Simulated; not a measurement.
## Nudged elastic band run: B₉H₂SN₉

Input:

```yaml
crystal:
  lattice:
    - [7.53, 0.0, 0.0]
    - [-3.765, 6.521171, 0.0]
    - [0.0, 0.0, 12.0]
  atoms:
    - { symbol: B, position: [-0.00582465, 0.00208311, 0.06296985] }
    - { symbol: "N", position: [0.2162535, 0.11307883, 0.06248167] }
    - { symbol: B, position: [-0.0058981, 0.33533278, 0.06284234] }
    - { symbol: "N", position: [0.21624577, 0.44641347, 0.06275074] }
    - { symbol: B, position: [-0.00591018, 0.66865329, 0.06307127] }
    - { symbol: "N", position: [0.21624569, 0.77974757, 0.06292516] }
    - { symbol: B, position: [0.32729982, 0.00199704, 0.0627578] }
    - { symbol: "N", position: [0.5495853, 0.11308564, 0.06287] }
    - { symbol: B, position: [0.32728656, 0.33522754, 0.06273319] }
    - { symbol: "N", position: [0.54957952, 0.44641584, 0.06288353] }
    - { symbol: B, position: [0.3273062, 0.66859029, 0.06282037] }
    - { symbol: "N", position: [0.54958403, 0.77974849, 0.06292028] }
    - { symbol: B, position: [0.66066878, 0.00197451, 0.06273279] }
    - { symbol: "N", position: [0.88288737, 0.11308381, 0.06300878] }
    - { symbol: B, position: [0.66065516, 0.33529776, 0.06286709] }
    - { symbol: "N", position: [0.88291612, 0.44641464, 0.06314209] }
    - { symbol: B, position: [0.66063585, 0.66858623, 0.06292718] }
    - { symbol: "N", position: [0.88290868, 0.77975253, 0.06349728] }
    - { symbol: S, position: [0.93742185, 0.01000126, 0.41029873] }
    - { symbol: H, position: [0.84864121, 0.09264347, 0.34701849] }
    - { symbol: H, position: [0.8696816, -0.15309673, 0.34131416] }
basis:
  ecutwfc: 420.0
kpoints:
  mp_grid: { grid: [2, 2, 1] }
hamiltonian:
  xc: pbe
scf:
  occupations: { method: fermi_dirac, width: 0.02 }
  lower_state_search: "off"
neb:
  images: 5
  f_tol: 0.05
  initial_path: idpp
  max_iterations: 42
  optimiser: fire
  final_atoms:
    - { symbol: B, position: [-0.00320896, -0.00311428, 0.11333173] }
    - { symbol: "N", position: [0.2190973, 0.10811122, 0.07481974] }
    - { symbol: B, position: [-0.00226638, 0.32217971, 0.07923076] }
    - { symbol: "N", position: [0.21654718, 0.43993502, 0.07346275] }
    - { symbol: B, position: [-0.00228812, 0.67267238, 0.0791271] }
    - { symbol: "N", position: [0.21652447, 0.77373009, 0.0733948] }
    - { symbol: B, position: [0.32655469, -0.00236632, 0.06922444] }
    - { symbol: "N", position: [0.54999492, 0.10715632, 0.06519406] }
    - { symbol: B, position: [0.32654342, 0.3260342, 0.06920659] }
    - { symbol: "N", position: [0.54997678, 0.43995758, 0.0651306] }
    - { symbol: B, position: [0.32793294, 0.66253437, 0.07350835] }
    - { symbol: "N", position: [0.54990536, 0.77351981, 0.07354006] }
    - { symbol: B, position: [0.66284174, -0.00355543, 0.07237175] }
    - { symbol: "N", position: [0.88203142, 0.10727688, 0.07902296] }
    - { symbol: B, position: [0.65161511, 0.32437903, 0.07203213] }
    - { symbol: "N", position: [0.88222101, 0.43968838, 0.09907165] }
    - { symbol: B, position: [0.66281111, 0.66351202, 0.07230532] }
    - { symbol: "N", position: [0.881991, 0.77184496, 0.0788024] }
    - { symbol: S, position: [1.02291413, 0.00963964, 0.28207504] }
    - { symbol: H, position: [0.87704807, 0.43713213, 0.18581063] }
    - { symbol: H, position: [0.82047506, -0.09027957, 0.30767041] }
  order_check: true
```

Command:

```bash
$ dft run input.yaml --threads 1 --pin off --max-ram 3072MiB --backend cpu --events-out ev --progress --plain --runs-dir out
```

Output, in part (warnings, iteration lines):

```
NEB end point (image 0): max|allowed force component| = 8.572e-3 eV/Å (the criterion of neb.relax_end_points is 1.000e-2)
NEB end point (image 6): max|allowed force component| = 2.730e-2 eV/Å (the criterion of neb.relax_end_points is 1.000e-2)
NEB iter   1: max|band force component| = 2.783e0 eV/Å  barrier→ = 5.2783 eV  barrier← = 3.0918 eV  Δτ_max = 0.0560 Å  (58 SCF iters)
NEB iter   2: max|band force component| = 2.374e0 eV/Å  barrier→ = 5.0227 eV  barrier← = 2.8362 eV  Δτ_max = 0.1095 Å  (41 SCF iters)
NEB iter   3: max|band force component| = 1.881e0 eV/Å  barrier→ = 4.8184 eV  barrier← = 2.6319 eV  Δτ_max = 0.1437 Å  (41 SCF iters)
NEB iter   4: max|band force component| = 1.767e0 eV/Å  barrier→ = 4.6553 eV  barrier← = 2.4688 eV  Δτ_max = 0.0373 Å  (40 SCF iters)
NEB iter   5: max|band force component| = 1.647e0 eV/Å  barrier→ = 4.6071 eV  barrier← = 2.4206 eV  Δτ_max = 0.0739 Å  (35 SCF iters)
NEB iter   6: max|band force component| = 1.448e0 eV/Å  barrier→ = 4.5593 eV  barrier← = 2.3728 eV  Δτ_max = 0.1064 Å  (37 SCF iters)
NEB iter   7: max|band force component| = 1.266e0 eV/Å  barrier→ = 4.4911 eV  barrier← = 2.3046 eV  Δτ_max = 0.1284 Å  (36 SCF iters)
NEB iter   8: max|band force component| = 1.045e0 eV/Å  barrier→ = 4.3889 eV  barrier← = 2.2024 eV  Δτ_max = 0.1273 Å  (37 SCF iters)
[... lines left out ...]
NEB iter  42: max|band force component| = 3.474e-1 eV/Å  barrier→ = 2.6258 eV  barrier← = 0.4393 eV  CI = image 4  Δτ_max = 0.0033 Å  (29 SCF iters)
Error: NEB band did not converge after 42 iterations: max|band force component| = 3.47e-1 eV/Å (threshold 5.0e-2); raise `neb.max_iterations` in a new run, which can start from the last band evaluated (`neb.initial_path`, with `crystal.atoms` and `neb.final_atoms` set to its first and last images), …
```

The run ended unconverged. The band didn't meet its force threshold, so its energies are provisional: the largest band force was still 0.35 eV/Å, and over the last iterations the top stayed at 2.63 eV. Limits of this set-up: slab without dipole correction, no dispersion correction for a molecule that may bind weakly.

Final band (atoms are numbered from 1 in the order of the input):

| image | path coordinate (Å) | energy (eV) | S19–H20 (Å) | B1–S19 (Å) | N16–H20 (Å) |
| --- | --- | --- | --- | --- | --- |
| 0 | 0.00 | 0.00 | 1.35 | 4.19 | 4.25 |
| 1 | 0.96 | 0.01 | 1.35 | 3.78 | 3.69 |
| 2 | 1.96 | 0.09 | 1.35 | 3.57 | 2.99 |
| 3 | 3.04 | 0.68 | 1.46 | 3.22 | 2.13 |
| 4 | 4.17 | 2.63 | 2.63 | 2.67 | 1.07 |
| 5 | 4.93 | 2.31 | 3.30 | 2.08 | 1.04 |
| 6 | 5.67 | 2.19 | 4.05 | 2.03 | 1.04 |

Time of the run: 17 min on 1 thread of Intel(R) Xeon(R) Platinum 8488C (Sapphire Rapids), on a shared host, peak memory 1.1 GiB.
